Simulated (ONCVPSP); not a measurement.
# Building the ONCV potential for K (Z = 19) (LDA (Perdew-Wang 92), scalar-relativistic).

potassium, optimised norm-conserving Vanderbilt (ONCV), made with ONCVPSP 4.0.1 (LDA (Perdew-Wang 92), scalar-relativistic). Core [Ne], reference 3s2 3p6 4s0.5 4p0.5. Waves: 3s+4s: rc 2.20 bohr, ncon 4, nbas 9, qcut 4.3 1/bohr, 2 projectors; 3p+4p: rc 2.05 bohr, ncon 4, nbas 8, qcut 5.9 1/bohr, 2 projectors; d scattering state at 0.44 Ha: rc 1.70 bohr, ncon 3, nbas 8, qcut 5.7 1/bohr, 2 projectors, debl 0.7 Ha. Local part: polynomial inside 1.60 bohr (lpopt 5, dvloc0 4 Ha). Core correction: none.

All-electron outer shells of the reference configuration (LDA (PZ), scalar-relativistic, ld1.x):

| shell | level (eV) | outermost node (bohr) | outermost maximum (bohr) |
| --- | --- | --- | --- |
| 2p | -280.80 | – | 0.26 |
| 3s | -35.94 | 0.48 | 1.07 |
| 3p | -19.59 | 0.45 | 1.15 |
| 4s | -2.79 | 1.58 | 3.98 |
| 4p | -1.16 | 1.87 | 5.71 |

What the tests gave:

* Cutoffs needed: 12 Ha and 14 Ha (the cutoffs (Ha) at which the residual kinetic energy of the hardest occupied pseudo-wave falls to 1 and 0.1 mHa per electron)
* Ghost test: no bound ghost flagged; no localised positive-energy state flagged
* Largest excitation error: -191 meV (all-electron minus pseudo) for 3s1 3p6 4s1 4p0, out of 4 test configurations

Generation and tests took about 2.7 s on one core of a shared server CPU.
